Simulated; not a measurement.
Born–Oppenheimer molecular dynamics of F4H3HfN (9 atoms, charge 0, multiplicity 1). It starts at the highest image of a converged band. Of that band: Neighbouring images differ by up to 1.5 eV, so the band resolves the path poorly. A vibrational analysis at the climbing image gives one clearly imaginary mode, 279i cm⁻¹: a first-order saddle point.

These are results of RHF/def2-SVP, not measurements.

```
ensemble                      : NVE (velocity Verlet)
time step                     : 0.5 fs
steps asked                   : 200
starting velocities drawn for : 300 K
seed                          : 8276
```

Frames 1 fs apart, positions in Å, forces in eV/Å.

Velocities at 60.0 fs (Å/ps):

```
Hf -1.66 0.68 -0.22
F -6.91 -14.32 6.59
F 2.02 6.14 1.45
F 2.79 5.69 -6.89
F 7.11 -8.75 3.96
H 32.75 -30.28 6.50
N 10.88 8.17 -5.64
H 30.92 -22.23 -27.22
H -15.41 30.02 42.03
```

```xyz
9
Properties=species:S:1:pos:R:3:forces:R:3 time_fs=60.0 energy_less_start_eV=-0.851 T=1240
Hf -0.587 0.729 -0.311 -0.08 -1.91 2.72
F -1.407 -0.939 0.596 1.38 1.72 -1.16
F -1.412 0.508 -1.996 -0.46 0.10 -0.55
F -1.213 1.869 1.120 -0.03 -0.21 -0.73
F 0.776 1.984 -0.874 0.25 -0.40 0.03
H 1.790 -1.708 -0.185 0.02 -1.28 -0.93
N 1.827 -0.850 0.284 -0.57 2.81 -2.19
H 1.869 -1.069 1.224 0.28 -0.22 2.31
H 2.667 -0.337 -0.017 -0.79 -0.62 0.49
9
Properties=species:S:1:pos:R:3:forces:R:3 time_fs=61.0 energy_less_start_eV=-0.823 T=1209
Hf -0.589 0.730 -0.311 -0.05 -2.15 2.85
F -1.414 -0.953 0.603 1.45 1.92 -1.26
F -1.410 0.514 -1.994 -0.51 0.10 -0.64
F -1.210 1.875 1.113 -0.07 -0.17 -0.67
F 0.783 1.976 -0.870 0.25 -0.40 0.03
H 1.823 -1.743 -0.182 0.21 0.42 -0.42
N 1.837 -0.841 0.278 -1.67 0.54 -2.14
H 1.901 -1.092 1.209 0.12 -0.13 2.43
H 2.648 -0.310 0.026 0.28 -0.13 -0.18
9
Properties=species:S:1:pos:R:3:forces:R:3 time_fs=62.0 energy_less_start_eV=-0.731 T=1107
Hf -0.590 0.730 -0.311 -0.01 -2.37 2.93
F -1.419 -0.966 0.608 1.51 2.09 -1.34
F -1.408 0.520 -1.993 -0.56 0.09 -0.71
F -1.207 1.880 1.105 -0.12 -0.13 -0.60
F 0.790 1.966 -0.866 0.24 -0.39 0.03
H 1.858 -1.773 -0.184 0.30 1.80 -0.05
N 1.847 -0.832 0.270 -2.52 -1.82 -0.67
H 1.934 -1.117 1.216 -0.16 0.29 1.14
H 2.633 -0.283 0.069 1.31 0.44 -0.72
9
Properties=species:S:1:pos:R:3:forces:R:3 time_fs=63.0 energy_less_start_eV=-0.605 T=969
Hf -0.592 0.730 -0.311 0.04 -2.57 2.98
F -1.425 -0.978 0.613 1.55 2.23 -1.40
F -1.407 0.527 -1.993 -0.60 0.09 -0.78
F -1.205 1.886 1.098 -0.16 -0.07 -0.52
F 0.797 1.957 -0.862 0.23 -0.39 0.03
H 1.895 -1.787 -0.186 0.31 2.46 0.06
N 1.855 -0.824 0.262 -2.45 -3.10 0.99
H 1.966 -1.138 1.233 -0.49 0.79 -0.40
H 2.630 -0.253 0.104 1.57 0.56 -0.95
9
Properties=species:S:1:pos:R:3:forces:R:3 time_fs=64.0 energy_less_start_eV=-0.525 T=882
Hf -0.594 0.731 -0.311 0.09 -2.75 2.98
F -1.429 -0.988 0.617 1.59 2.35 -1.45
F -1.406 0.533 -1.992 -0.63 0.09 -0.82
F -1.202 1.891 1.090 -0.21 -0.02 -0.43
F 0.805 1.948 -0.858 0.22 -0.39 0.03
H 1.936 -1.778 -0.188 0.27 2.39 -0.09
N 1.861 -0.818 0.254 -1.42 -2.84 2.10
H 1.993 -1.152 1.248 -0.76 1.12 -1.41
H 2.641 -0.218 0.130 0.86 0.04 -0.91
9
Properties=species:S:1:pos:R:3:forces:R:3 time_fs=65.0 energy_less_start_eV=-0.505 T=859
Hf -0.595 0.731 -0.310 0.13 -2.91 2.94
F -1.432 -0.998 0.621 1.61 2.45 -1.49
F -1.405 0.539 -1.993 -0.65 0.10 -0.84
F -1.200 1.897 1.081 -0.26 0.04 -0.34
F 0.813 1.938 -0.854 0.20 -0.38 0.03
H 1.980 -1.746 -0.190 0.25 1.60 -0.47
N 1.866 -0.814 0.248 -0.16 -1.36 2.70
H 2.013 -1.156 1.249 -0.92 1.20 -1.72
H 2.660 -0.182 0.148 -0.22 -0.73 -0.80
9
Properties=species:S:1:pos:R:3:forces:R:3 time_fs=66.0 energy_less_start_eV=-0.511 T=865
Hf -0.597 0.731 -0.310 0.17 -3.05 2.87
F -1.435 -1.006 0.624 1.63 2.53 -1.52
F -1.405 0.546 -1.993 -0.65 0.10 -0.85
F -1.197 1.902 1.073 -0.30 0.10 -0.25
F 0.820 1.928 -0.850 0.19 -0.38 0.03
H 2.026 -1.699 -0.198 0.32 0.28 -1.07
N 1.871 -0.810 0.243 0.66 0.66 2.87
H 2.024 -1.148 1.234 -0.96 1.01 -1.38
H 2.678 -0.153 0.158 -1.05 -1.25 -0.70
9
Properties=species:S:1:pos:R:3:forces:R:3 time_fs=67.0 energy_less_start_eV=-0.528 T=885
Hf -0.598 0.731 -0.309 0.21 -3.17 2.75
F -1.437 -1.013 0.626 1.65 2.60 -1.54
F -1.405 0.552 -1.994 -0.65 0.10 -0.83
F -1.195 1.908 1.065 -0.35 0.17 -0.16
F 0.828 1.918 -0.846 0.17 -0.38 0.03
H 2.075 -1.650 -0.215 0.42 -0.97 -1.59
N 1.876 -0.807 0.241 0.80 2.43 2.33
H 2.026 -1.131 1.206 -0.85 0.54 -0.38
H 2.685 -0.136 0.161 -1.40 -1.32 -0.61
9
Properties=species:S:1:pos:R:3:forces:R:3 time_fs=68.0 energy_less_start_eV=-0.565 T=925
Hf -0.600 0.730 -0.308 0.25 -3.26 2.61
F -1.438 -1.019 0.627 1.66 2.65 -1.55
F -1.405 0.559 -1.996 -0.64 0.11 -0.80
F -1.193 1.913 1.056 -0.39 0.23 -0.07
F 0.836 1.908 -0.842 0.15 -0.38 0.03
H 2.127 -1.609 -0.248 0.32 -1.28 -1.52
N 1.882 -0.801 0.240 0.49 2.99 0.70
H 2.020 -1.108 1.175 -0.61 -0.16 1.09
H 2.680 -0.132 0.159 -1.22 -0.89 -0.50
9
Properties=species:S:1:pos:R:3:forces:R:3 time_fs=69.0 energy_less_start_eV=-0.595 T=958
Hf -0.602 0.730 -0.307 0.28 -3.35 2.45
F -1.438 -1.023 0.627 1.66 2.69 -1.54
F -1.406 0.565 -1.998 -0.62 0.12 -0.75
F -1.191 1.919 1.047 -0.44 0.29 0.02
F 0.844 1.898 -0.837 0.13 -0.38 0.03
H 2.183 -1.580 -0.294 -0.17 -0.58 -0.67
N 1.889 -0.794 0.240 0.05 2.05 -1.49
H 2.008 -1.088 1.154 -0.35 -0.82 2.33
H 2.663 -0.135 0.151 -0.55 -0.02 -0.37
9
Properties=species:S:1:pos:R:3:forces:R:3 time_fs=70.0 energy_less_start_eV=-0.587 T=948
Hf -0.603 0.729 -0.306 0.32 -3.42 2.26
F -1.437 -1.026 0.627 1.66 2.71 -1.54
F -1.406 0.572 -2.000 -0.59 0.12 -0.68
F -1.190 1.925 1.039 -0.48 0.35 0.11
F 0.852 1.887 -0.833 0.10 -0.38 0.03
H 2.237 -1.556 -0.347 -0.82 0.31 0.47
N 1.895 -0.785 0.238 -0.41 0.26 -2.69
H 1.992 -1.074 1.155 -0.20 -1.04 2.26
H 2.641 -0.139 0.141 0.42 1.08 -0.24
9
Properties=species:S:1:pos:R:3:forces:R:3 time_fs=71.0 energy_less_start_eV=-0.551 T=909
Hf -0.605 0.728 -0.304 0.36 -3.47 2.05
F -1.436 -1.028 0.626 1.65 2.71 -1.52
F -1.408 0.579 -2.002 -0.55 0.13 -0.59
F -1.188 1.931 1.030 -0.52 0.41 0.19
F 0.860 1.876 -0.829 0.08 -0.38 0.03
H 2.283 -1.530 -0.396 -1.34 0.79 1.37
N 1.901 -0.776 0.235 -0.70 -1.35 -2.30
H 1.975 -1.071 1.177 -0.11 -0.75 0.83
H 2.623 -0.132 0.128 1.13 1.91 -0.06
```

Of the whole run (100 fs, mean temperature of the second half 1153 K): The conserved energy stayed within 0.24 meV per atom of its start (net change -0.046 meV per atom), so the integration is sound. The kinetic energy rose, since the run started high on the potential surface and went downhill. A run of 0.1 ps of so small a system gives no equilibrium averages. The orbitals stay closed-shell, which can raise the energy where a bond breaks towards radicals; this wasn't checked here.

Run time: 6 min on 2 threads of AMD EPYC 7R43 64-Core Processor (Zen 3), on a shared host, peak memory 0.27 GiB.
